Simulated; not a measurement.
The numbers below are computed, except where a source is named.
The vanadium ion V3+, 20 electrons, occupied as [Ne] 3s1.75 3p6 3d2 4s0.25 (fractional occupations, a model configuration).

Level of theory: Dirac Kohn-Sham, RPBE, spin-unpolarised, spherical densities, finite nucleus; open shells fill j = l - 1/2 first; Fermi nuclear charge, rms radius 3.6002 fm (a radial shooting solver on a logarithmic mesh with Libxc functionals).

Energy parts (eV):
| part | energy |
|---|---|
| total | -25759.183 |
| kinetic | 26038.059 |
| electron-nucleus | -60623.596 |
| Hartree | 10032.332 |
| exchange-correlation | -1205.979 |

Orbitals (lengths in bohr, moments of r in powers of bohr; <r^-3> diverges for s and p1/2):
[
 {"orbital": "1s1/2", "occ.": "2", "eigenvalue (eV)": "-5402.374", "<r^-3>": "-", "<r^2>": "0.005934", "<r>": "0.06642", "<r^4>": "0.00009064"},
 {"orbital": "2s1/2", "occ.": "2", "eigenvalue (eV)": "-640.5661", "<r^-3>": "-", "<r^2>": "0.1121", "<r>": "0.3078", "<r^4>": "0.02208"},
 {"orbital": "2p1/2", "occ.": "2", "eigenvalue (eV)": "-545.5979", "<r^-3>": "-", "<r^2>": "0.09130", "<r>": "0.2721", "<r^4>": "0.01715"},
 {"orbital": "2p3/2", "occ.": "4", "eigenvalue (eV)": "-538.4984", "<r^-3>": "304.7", "<r^2>": "0.09303", "<r>": "0.2748", "<r^4>": "0.01775"},
 {"orbital": "3s1/2", "occ.": "1.75", "eigenvalue (eV)": "-106.0461", "<r^-3>": "-", "<r^2>": "1.001", "<r>": "0.9331", "<r^4>": "1.593"},
 {"orbital": "3p1/2", "occ.": "2", "eigenvalue (eV)": "-79.9772", "<r^-3>": "-", "<r^2>": "1.129", "<r>": "0.9823", "<r^4>": "2.159"},
 {"orbital": "3p3/2", "occ.": "4", "eigenvalue (eV)": "-79.1033", "<r^-3>": "37.77", "<r^2>": "1.146", "<r>": "0.9897", "<r^4>": "2.223"},
 {"orbital": "3d3/2", "occ.": "2", "eigenvalue (eV)": "-38.8153", "<r^-3>": "3.360", "<r^2>": "1.653", "<r>": "1.155", "<r^4>": "5.819"},
 {"orbital": "3d5/2", "occ.": "0", "eigenvalue (eV)": "-38.7278", "<r^-3>": "3.321", "<r^2>": "1.660", "<r>": "1.157", "<r^4>": "5.866"},
 {"orbital": "4s1/2", "occ.": "0.25", "eigenvalue (eV)": "-28.5425", "<r^-3>": "-", "<r^2>": "7.151", "<r>": "2.522", "<r^4>": "74.80"}
]

The highest occupied level is 4s1/2 at -28.543 eV. The configuration is held as typed, so some empty levels lie below it. The density falls to 0.001 e/bohr^3 at r = 3.10 bohr. The electron density at the nucleus is 9881 e/bohr^3. Summed over all electrons, <r^2> = 14.48 bohr^2, which gives a Langevin (diamagnetic) susceptibility term of -11.5 x 10^-6 cm^3/mol.

The run behind this needed 0.11 s on one thread of Arm Neoverse N1. The host was shared with other jobs.
